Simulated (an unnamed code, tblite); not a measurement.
Ti on a disiloxane: vertical triplet (eV) at several levels, gas phase, relaxed structures; the unnamed code, xTB through tblite. xTB has no spin-polarisation term. Names give formal oxidation states. The structures are stationary points that may keep the symmetry of their start. Remarks come from the PBE and PBE0 runs and from stability tests at other levels; not every state was tested. HOMO above LUMO (over both spins in singlets and doublets, within one spin in higher multiplets; at PBE or PBE0), or a gap under 0.15 eV within one spin, warns that the state may not be the lowest or that an electron is smeared out.

```tsv
species	state	geometry	GFN2-xTB	PBE-D4/def2-TZVP	r2SCAN-D4/def2-TZVP	PBE0-D4/def2-TZVP	remarks
(Me)2Ti(OSiH2)2O (C2H10O3Si2Ti)	singlet	PBE-D4/def2-SVP	2.94	3.46	3.48	3.35	–
(OMe)2Ti(OSiH2)2O (C2H10O5Si2Ti)	singlet	PBE-D4/def2-SVP	4.61	4.74	4.85	4.89	gap within one spin near zero at PBE or PBE0 (triplet)
(NMe2)2Ti(OSiH2)2O (C4H16N2O3Si2Ti)	singlet	PBE-D4/def2-SVP	2.96	3.42	3.35	3.21	gap within one spin near zero at PBE or PBE0 (triplet)
```

Question: Estimate the column for GFN1-xTB.

Answer: (Me)2Ti(OSiH2)2O (C2H10O3Si2Ti) 2.42; (OMe)2Ti(OSiH2)2O (C2H10O5Si2Ti) 3.91; (NMe2)2Ti(OSiH2)2O (C4H16N2O3Si2Ti) 2.21.

Over the 3 species that have every level, the mean is 2.85 at GFN1-xTB, 3.50 at GFN2-xTB, 3.87 at PBE-D4/def2-TZVP, 3.89 at r2SCAN-D4/def2-TZVP, 3.82 at PBE0-D4/def2-TZVP.

The unnamed code was a development build.
